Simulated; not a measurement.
Results of a calculation; reference values are marked as such.
Cf LXXVIII, 21 electrons, occupied as [Ar] 3d3 (the NIST ground configuration).

Code: a radial shooting solver on a logarithmic mesh with Libxc functionals. Model: Dirac Kohn-Sham, LB94 model potential, spin-unpolarised, spherical densities, finite nucleus; open shells fill j = l - 1/2 first; Fermi nuclear charge, rms radius 5.84 fm (estimated from 0.836 A^(1/3) + 0.57 fm).

Energy parts (eV):
part                   energy
kinetic             943598.77
electron-nucleus  -1716822.79
Hartree              73024.90
(The LB94 potential has no energy functional, so no total or exchange-correlation energy is given.)

Orbitals (lengths in bohr, moments of r in powers of bohr; r(max) is where P^2 peaks):
| orbital | occ. | eigenvalue (eV) | <r^4> | r(max) | <r^2> |
|---|---|---|---|---|---|
| 1s1/2 | 2 | -142080.9 | 1.383e-07 | 0.007206 | 0.0002175 |
| 2s1/2 | 2 | -32379.01 | 0.00001760 | 0.04382 | 0.003129 |
| 2p1/2 | 2 | -31612.34 | 9.780e-06 | 0.03059 | 0.002115 |
| 2p3/2 | 4 | -26251.64 | 0.00002044 | 0.04029 | 0.003236 |
| 3s1/2 | 2 | -12453.39 | 0.0005338 | 0.1213 | 0.01888 |
| 3p1/2 | 2 | -12141.89 | 0.0004343 | 0.1113 | 0.01661 |
| 3p3/2 | 4 | -10748.11 | 0.0007094 | 0.1289 | 0.02154 |
| 3d3/2 | 3 | -10318.67 | 0.0004095 | 0.09725 | 0.01557 |
| 3d5/2 | 0 | -10031.17 | 0.0004694 | 0.1018 | 0.01683 |

The highest occupied level is 3d3/2 at -10318.7 eV. For comparison, the ionisation energy in NIST's Atomic Spectra Database is 10330 eV (theoretical). In exact Kohn-Sham theory the highest level is minus the ionisation energy, but local and semilocal functionals leave it too shallow, through self-interaction and a potential that decays too fast; potentials with the right tail come closer.

Beside tabulated values, note that spin-unpolarised runs miss the spin-polarisation part of the exchange energy of open shells.

The calculation behind this took 0.09 s (wall time) on one thread (processor not recorded).
